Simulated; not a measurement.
Neutral seaborgium, 106 electrons, occupied as [Rn] 5f14 6d4 7s2. Calculated with a radial shooting solver on a logarithmic mesh with Libxc functionals: Dirac Kohn-Sham, PBEsol, spin-unpolarised, spherical densities, point nucleus; open shells fill j = l - 1/2 first.

Radial electron density D(r) = 4 pi r^2 rho(r):

r (bohr),D(r) (e/bohr)
0.001045,56.60
0.001216,66.11
0.001427,77.35
0.001675,89.79
0.001965,103.3
0.002288,116.8
0.002685,131.4
0.00315,145.6
0.003668,158.2
0.004304,169.4
0.005051,177.6
0.005927,182.0
0.0069,182.1
0.008097,178.0
0.009502,170.8
0.01115,162.5
0.01298,156.4
0.01523,154.9
0.01788,160.7
0.02098,174.0
0.02442,190.5
0.02866,205.9
0.03363,212.3
0.03916,206.7
0.04595,191.6
0.05392,177.3
0.06328,175.7
0.07367,189.0
0.08645,207.8
0.1014,212.1
0.119,192.0
0.1386,162.0
0.1626,143.9
0.1909,150.4
0.2222,162.7
0.2607,154.7
0.306,120.6
0.3591,83.31
0.418,65.02
0.4906,62.60
0.5757,61.99
0.6756,54.24
0.7865,42.78
0.9229,31.53
1.083,22.80
1.271,16.01
1.48,10.92
1.736,7.037
2.038,4.559
2.372,3.121
2.784,2.121
3.267,1.371
3.834,0.7920
4.463,0.4066
5.237,0.1691
6.146,0.05799
7.212,0.01604
8.396,0.003758
9.853,0.0006245

D(r) has 5 maxima, at r = 0.00642, 0.0336, 0.0967, 0.231, 0.527 bohr, and minima at 0.0146, 0.0594, 0.168, 0.468 bohr, inside which lie 2.18, 10.66, 30.37, 63.86 electrons.

The run behind this took 0.26 s (wall time) on one thread of Arm Neoverse V1. The host was shared with other jobs.
